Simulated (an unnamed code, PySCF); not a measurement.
Al2(mu-NH2)2(Br)4 (Al2Br4H4N2), SMILES [Br][Al]([NH2])[Br].[Br][Al]([NH2])[Br] (of the two monomers; the molecule is their bridged dimer), neutral, multiplicity 1.

Coordinates come from a B3LYP-D3(BJ)/def2-SVP optimisation. The isomer is the one that the SMILES or the coordinates give; other isomers of the formula were not compared. One conformer was computed; it need not be the lowest.

Vertical ionisation energy (IE) and electron affinity (EA) in eV. Rows of orbital energies are one-electron estimates. Where ΔSCF, EOM or ADC give a negative EA the extra electron is unbound and the value depends on the basis.

| level | IE | EA |
|---|---|---|
| −ε(HOMO), −ε(LUMO), r2SCAN/def2-SVP (PySCF) | 7.41 | 0.69 |
| −ε(HOMO), −ε(LUMO), PBE/def2-SVP (PySCF) | 6.98 | 1.09 |
| ΔSCF, PBE/def2-SVPD (unnamed code), final states of multiplicity 2 and 2 | ? | ? |

### Question
Fill in the missing entries. (The exact figures need the calculation; the answer reports its results.)

### Answer

- ΔSCF, PBE/def2-SVPD (unnamed code), final states of multiplicity 2 and 2, IE: 9.30
- ΔSCF, PBE/def2-SVPD (unnamed code), final states of multiplicity 2 and 2, EA: 0.19

### Question
What vertical singlet–triplet gap does ΔSCF give with PBE/def2-SVPD (unnamed code)? (The exact figures need the calculation; the answer reports its results.)

### Answer
5.60 eV (triplet above singlet where positive).
